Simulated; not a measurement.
Gas-phase reaction (SMILES): [F][Y]([F])[F] -> [F][Y][F] as doublet, charge 0 + F atom; the F-Y bond at the site shown breaks (other sites are not compared here).

Each molecule is optimised on its own at B3LYP-D3(BJ)/def2-TZVP. Correlated levels leave the core frozen unless marked. Open shells are spin-unrestricted. Spin-orbit coupling is left out. Frozen are the shells of the preceding noble gas and the d and f shells that filled before the atom's block. Past Kr the def2 sets carry scalar-relativistic core potentials. Basis-set limits of correlation are two-point, X^-3; Hartree-Fock from the larger set. The bracket is a focal-point correction in the basis named. [F][Y][F] as doublet, charge 0: The spin state was set by rule; other spins were not relaxed. A spin state is the lowest found, not a proven ground state. Thermal terms are rigid-rotor harmonic-oscillator values from B3LYP-D3(BJ) frequencies at 298.15 K and 1 atm. 1 Eh = 627.5095 kcal/mol. Atoms have translation alone.

```json
[
 {"species": "[F][Y]([F])[F]", "E, RI-MP2/CBS(def2-TZVPPD,def2-QZVPPD)+[CCSD(T)-MP2]/def2-TZVPPD (Eh)": "-337.61580", "E, wB97X-V/def2-TZVPD (Eh)": "-338.13256", "H - E (Eh)": "0.01115"},
 {"species": "[F][Y][F] as doublet, charge 0", "E, RI-MP2/CBS(def2-TZVPPD,def2-QZVPPD)+[CCSD(T)-MP2]/def2-TZVPPD (Eh)": "-237.69515", "E, wB97X-V/def2-TZVPD (Eh)": "-238.14848", "H - E (Eh)": "0.00778"},
 {"species": "F atom", "E, RI-MP2/CBS(def2-TZVPPD,def2-QZVPPD)+[CCSD(T)-MP2]/def2-TZVPPD (Eh)": "-99.66761", "E, wB97X-V/def2-TZVPD (Eh)": "-99.73522", "H - E (Eh)": "0.00236"}
]
```

Question: Work out ΔE and ΔH at 298.15 K at the first level, then ΔH at the second.

Answer: 
1. ΔE = [(-237.69515) + (-99.66761)] - [(-337.61580)] = 0.25304 Eh = 158.8 kcal/mol at RI-MP2/CBS(def2-TZVPPD,def2-QZVPPD)+[CCSD(T)-MP2]/def2-TZVPPD.
2. The terms H - E add up to -0.00101 Eh, so ΔH = (0.25304 + (-0.00101))×627.5095 = 158.2 kcal/mol.
3. At wB97X-V/def2-TZVPD the same steps give ΔE = 156.2 and ΔH = 155.5 kcal/mol, both lower than at the first level.
4. These values are not checked against measurement here, since the tables used lack a sound gas-phase enthalpy of formation for at least one species.
